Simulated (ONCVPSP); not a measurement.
# LDA (Perdew-Zunger) ONCV dataset for Hf (Z = 72), scalar-relativistic all-electron reference.

ONCVPSP 4.0.1 was run on this input:

```
# ATOM AND REFERENCE CONFIGURATION
# atsym  z   nc   nv     iexc    psfile
  Hf 72.00   12    3        3      upf
#
#   n    l    f
    1    0    2.00
    2    0    2.00
    2    1    6.00
    3    0    2.00
    3    1    6.00
    3    2   10.00
    4    0    2.00
    4    1    6.00
    4    2   10.00
    4    3   14.00
    5    0    2.00
    5    1    6.00
    5    2    2.00
    6    0    1.50
    6    1    0.50
#
# PSEUDOPOTENTIAL AND OPTIMIZATION
# lmax
    2
#
#   l,   rc,      ep,       ncon, nbas, qcut
    0    2.30    0.00    4    7    3.00
    1    3.25    0.00    5    9    2.20
    2    2.95    0.00    4    9    4.50
#
# LOCAL POTENTIAL
# lloc, lpopt,  rc(5),   dvloc0
    4    5    1.45    0.00
#
# VANDERBILT-KLEINMAN-BYLANDER PROJECTORs
# l, nproj, debl
    0    2    3.00
    1    2    3.90
    2    3    3.60
#
# MODEL CORE CHARGE
# icmod, fcfact, rcfact
    3    4.50    1.10
#
# LOG DERIVATIVE ANALYSIS
# epsh1, epsh2, depsh
   -2.00    5.00    0.02
#
# OUTPUT GRID
# rlmax, drl
    6.00    0.01
#
# TEST CONFIGURATIONS
# ncnf
    4
# nvcnf
#   n    l    f
    3
    5    2    2.00
    6    0    2.00
    6    1    0.00
#
    3
    5    2    2.00
    6    0    1.00
    6    1    0.00
#
    3
    5    2    2.00
    6    0    0.00
    6    1    0.00
#
    3
    5    2    1.00
    6    0    2.00
    6    1    1.00
#
```

Command:

```bash
oncvpsp.x < Hf.dat > Hf.out
```

Output (shortened: citation, most of the input echo, consistency checks and plot data are left out):

```
ONCVPSP  (Optimized Norm-Conservinng Vanderbilt PSeudopotential)
scalar-relativistic version 4.0.1

#   n    l    f        energy (Ha)
    1    0    2.00    -2.3972676E+03
    2    0    2.00    -4.1004331E+02
    2    1    6.00    -3.6018198E+02
    3    0    2.00    -9.3430613E+01
    3    1    6.00    -7.8537327E+01
    3    2   10.00    -6.0880086E+01
    4    0    2.00    -1.8820573E+01
    4    1    6.00    -1.3932257E+01
    4    2   10.00    -7.6154012E+00
    4    3   14.00    -6.5382234E-01
    5    0    2.00    -2.4962993E+00
    5    1    6.00    -1.3400743E+00
    5    2    2.00    -1.2859446E-01
    6    0    1.50    -2.1143059E-01
    6    1    0.50    -6.7667463E-02

Reference configufation results
  iterations    35
  all-electron total energy (Ha)   -1.50691348D+04

Begin loop to  construct optimized pseudo wave functions
and semi-local pseudopoentials for all angular momenta

   Wellstate for l =  0  n =  8
     eigenvalue =   2.7886
     asymptotic potential =   3.2886
     half-point radius =  3.8779

Calculating optimized projector #   1

 for l=   0

    Fraction of norm inside rc  0.167144
    Optimizing pswf for qcut=   3.00 a_B^-1,  ecut=   4.50 Ha

optimize: ERROR ps0norm > uunorm, code will stop
```

The run stopped because the continuity conditions at rc already need more norm inside rc than the all-electron wave has, so norm conservation cannot be met.

The run took about 0.53 s on one core of a shared server CPU.
